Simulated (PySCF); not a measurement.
**How methods differ on the excitation energy of Po**

Po [Xe] 4f14 5d10 6s2 6p4 (3P) → Po [Xe] 4f14 5d10 6s2 6p3 7s1 (5S), as a difference of total energies. Computed with PySCF 2.14 in aug-cc-pwCVTZ-DK3, with the spin-free X2C one-electron Hamiltonian (Gaussian nucleus). Correlated levels: valence: [Xe] 4f14 5d10 frozen; valence and next inner shell: [Kr] 4d10 4f14 frozen. The calculations carry no spin-orbit coupling.

```json
{"method": "UHF", "excitation energy (cm⁻¹)": "33393"}
{"method": "LDA", "excitation energy (cm⁻¹)": "39079"}
{"method": "PBE", "excitation energy (cm⁻¹)": "37765"}
{"method": "PBE0", "excitation energy (cm⁻¹)": "38278"}
{"method": "r2SCAN", "excitation energy (cm⁻¹)": "39161"}
{"method": "MP2 (valence)", "excitation energy (cm⁻¹)": "36098"}
{"method": "SCS-MP2 (valence)", "excitation energy (cm⁻¹)": "37699"}
{"method": "MP2 (valence and next inner shell)", "excitation energy (cm⁻¹)": "36353"}
{"method": "SCS-MP2 (valence and next inner shell)", "excitation energy (cm⁻¹)": "37601"}
```

Spin-orbit coupling is strong in these open shells (close to jj coupling). The scalar numbers leave it out and a first-order estimate fails, so it can dominate the gap to the real levels.

The promoted electron is Rydberg-like, and one or two diffuse shells describe it only roughly, which tends to raise the upper state.
